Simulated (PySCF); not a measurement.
Geometry:
```json
{"atom": "Zr1", "x (Å)": "0.576", "y (Å)": "0.002", "z (Å)": "-1.352"}
{"atom": "C2", "x (Å)": "-0.895", "y (Å)": "-0.011", "z (Å)": "0.697"}
{"atom": "N3", "x (Å)": "-2.260", "y (Å)": "-0.024", "z (Å)": "0.563"}
{"atom": "C4", "x (Å)": "-0.041", "y (Å)": "-1.148", "z (Å)": "0.749"}
{"atom": "C5", "x (Å)": "1.299", "y (Å)": "-0.693", "z (Å)": "0.894"}
{"atom": "C6", "x (Å)": "1.286", "y (Å)": "0.715", "z (Å)": "0.893"}
{"atom": "C7", "x (Å)": "-0.063", "y (Å)": "1.143", "z (Å)": "0.748"}
{"atom": "H8", "x (Å)": "-2.684", "y (Å)": "0.818", "z (Å)": "0.194"}
{"atom": "H9", "x (Å)": "-2.667", "y (Å)": "-0.873", "z (Å)": "0.191"}
{"atom": "H10", "x (Å)": "-0.367", "y (Å)": "-2.185", "z (Å)": "0.707"}
{"atom": "H11", "x (Å)": "2.183", "y (Å)": "-1.327", "z (Å)": "0.961"}
{"atom": "H12", "x (Å)": "2.157", "y (Å)": "1.366", "z (Å)": "0.957"}
{"atom": "H13", "x (Å)": "-0.409", "y (Å)": "2.174", "z (Å)": "0.703"}
{"atom": "Cl14", "x (Å)": "2.810", "y (Å)": "0.002", "z (Å)": "-2.110"}
{"atom": "Cl15", "x (Å)": "-0.477", "y (Å)": "1.866", "z (Å)": "-2.365"}
{"atom": "Cl16", "x (Å)": "-0.481", "y (Å)": "-1.859", "z (Å)": "-2.364"}
```

Geometry: PBE0-D3(BJ)/def2-SVP; GIAO shifts from PySCF, gas phase, scalar relativity only through the core potential, averaged over equivalent atoms.

At KT2/pcSseg-1 (def2-TZVP on Zr) (244 basis functions, 100 s wall time on 1 thread of an Arm Neoverse V1, shared host):
```csv
atoms,δ (ppm)
C2,134.8
C5/C6,106.9
C4/C7,95.6
N3,81.7
H11/H12,5.97
H10/H13,5.68
H8/H9,3.46
Cl14/Cl15/Cl16,453.8
```

References, each an isolated molecule treated in the same way: TMS for ¹³C (183.22 ppm) and ¹H (31.18 ppm); ¹⁵N (264.30 ppm) against NH3; ³⁵Cl (942.74 ppm) vs HCl.

Task: Predict the values at PBE0/pcSseg-1 (def2-TZVP on Zr) on the same geometry.

Result: 
| atoms | δ at PBE0/pcSseg-1 (def2-TZVP on Zr) | change |
| --- | --- | --- |
| C2 | 144.4 | +9.6 |
| C5/C6 | 116.0 | +9.1 |
| C4/C7 | 103.5 | +7.9 |
| N3 | 77.2 | -4.5 |
| H11/H12 | 6.17 | +0.20 |
| H10/H13 | 5.85 | +0.17 |
| H8/H9 | 3.41 | -0.05 |
| Cl14/Cl15/Cl16 | 419.8 | -34.0 |

Shifts are taken against calculated references (same method and geometry level): ¹³C (σref 184.41) and ¹H (σref 31.27) against TMS; ¹⁵N (σref 265.67) against NH3; HCl for ³⁵Cl (σref 943.27).

The largest change is at Cl14/Cl15/Cl16 (chlorine bonded to Zr). Cost: 244 basis functions, 100 s wall time on 1 thread of an Arm Neoverse V1, shared host. The order of the carbon signals is the same at both levels.

Zr is described by an effective core potential, so it has no shielding of its own here; spin–orbit effects on the atoms bonded to it, which can be large, are absent, and the values of these neighbours are rough. The averaged Cl atoms aren't alike in the static structure (σ from 413 to 528 ppm); the average presumes fast exchange among these sites. Experimental scales use liquid or dissolved standards, which lie at an offset from isolated NH3 (liquid NH3: subtract about 20 ppm).
